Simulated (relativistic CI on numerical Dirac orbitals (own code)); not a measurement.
**One change at a time: Lr71+**

Base calculation: Dirac-Coulomb-Breit CI, KLI orbitals optimised for each configuration, a model potential for QED, unscaled Slater integrals.

CI space (outside the closed core [Ar] 3d10): 4s²4p², 4s²4p4d, 4s4p³, 4s²4d², 4p⁴, 4s²4p4f, 4s4p²4d, 4s²4f², 4s4p²4f, 4p²4d², 4s²4d4f, 4s4p4d², 4p³4d, 4p²4f², 4s4p4d4f, 4p³4f. Levels of other configurations are missing.

Variants: (1) valence Slater integrals scaled by 0.9; (2) configuration mixing switched off. Shifts of the energy above 4s²4p² ³P0, in eV, for the lowest level and the first level of each name with at least 55 % of one term (blank where a level changes its place among those of its configuration and J or its character, or is not in the variant):

```csv
Level,Base,Δ(1),Δ(2)
4s²4p² ³P0,0.00,0.00,0.00
4s²4p² ³P1,577.77,+0.93,+0.32
4s²4p² ¹D2,584.34,+0.30,+0.74
4s²4p4d ³F°2,837.25,+1.88,-0.19
4s²4p² ³P2,1167.51,+0.95,+2.39
4s²4p² ¹S0,1182.43,-0.44,+2.98
4s²4p4f ³G3,1242.03,+1.00,+0.26
4s4p³ ³D°3,1344.77,+1.84,+2.75
4s4p³ ³P°0,1353.55,+1.20,+4.94
4s4p³ ¹D°2,1368.69,-0.01,+7.50
4s²4p4d ³P°0,1445.93,-0.42,-3.10
4s²4p4d ³F°4,1537.20,+2.00,+0.88
4p⁴ ³P2,1549.45,+2.40,+11.40
4s²4p4d ³D°3,1565.42,-0.95,-0.02
```

At this charge energies of transitions that change n are usually good to better than 1 %, and those within a shell (Δn = 0) to a few per cent.

Ionisation energy from the two ground configurations alone: base 5923.1 eV. The NIST ASD value (theoretical) is 5920 eV.

LS names give the leading component of a level, which can be under half, so a name can repeat, a term be missing and a line seem to break the LS rules.

Run times: 3 timed runs behind this needed 1.5 s of wall time each, on one thread (processor not recorded).
